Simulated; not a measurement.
Consider the redistribution: `CO[SiH](O)O` + `O[Si@H](Cl)C[Si@@H](O)F` → `CO[Si@@H](O)[Si@@H](O)Cl` + `OC[SiH](O)F`.

Isolated molecules relaxed with PBE0-D4/def2-TZVP; ΔE leaves out vibrations. CCSD(T)/CBS adds triple-zeta CCSD(T) − MP2 to the extrapolated MP2 energy (def2 sets, frozen cores). Functionals use def2-TZVPP. One conformer a species, not always the lowest.

```json
{"level": "PBE-D4", "ΔE (kcal/mol)": "59.8"}
{"level": "r2SCAN-D4", "ΔE (kcal/mol)": "66.8"}
{"level": "PBE", "ΔE (kcal/mol)": "59.4"}
{"level": "HF/def2-TZVPP", "ΔE (kcal/mol)": "68.3"}
{"level": "MP2/def2-TZVPP", "ΔE (kcal/mol)": "71.1"}
{"level": "CCSD/def2-TZVPP", "ΔE (kcal/mol)": "67.7"}
{"level": "MP2/def2-QZVPP", "ΔE (kcal/mol)": "71.3"}
{"level": "MP2/CBS(def2)", "ΔE (kcal/mol)": "71.4"}
```

Q: What does CCSD(T)/CBS give? (Best estimate.)

A: the program gave: +67.7 kcal/mol. The listed levels differ from it by -7.9, -0.9, -8.3, 0.6, 3.4, 0.0, 3.6, 3.7 kcal/mol.

Largest T1 diagnostic among the species: 0.012.

The D4 term adds +0.8 kcal/mol with B3LYP and +0.3 kcal/mol with PBE0; it sums over pairs of atoms, weighted by their polarisabilities, and B3LYP, whose exchange is more repulsive, gets the larger term. From PBE to PBE0 (25 % exact exchange), in def2-TZVPP and without D4, ΔE moves by +3.6 kcal/mol.

B3LYP here is the variant with VWN-RPA as its local correlation; programs differ in this.

CCSD(T)/CBS has its own doubt, a few kJ/mol and more with outer-core shells, so smaller differences from it don't rank the levels.

Wall times of runs on species here (10 to 14 atoms): PBE-D4/def2-TZVPP single point (4 runs), 2.3 to 8.1 s each on 2 to 4 threads, plus one NVIDIA H100 GPU for 2 of the runs; PBE0-D4/def2-TZVP vibrational analysis (2 runs), 91 s to 2.6 min each on 4 threads. They ran on AMD EPYC 7R13 or Arm Neoverse V1 (where recorded). Some hosts and some GPUs were shared, so the times are rough. The program was a development build.
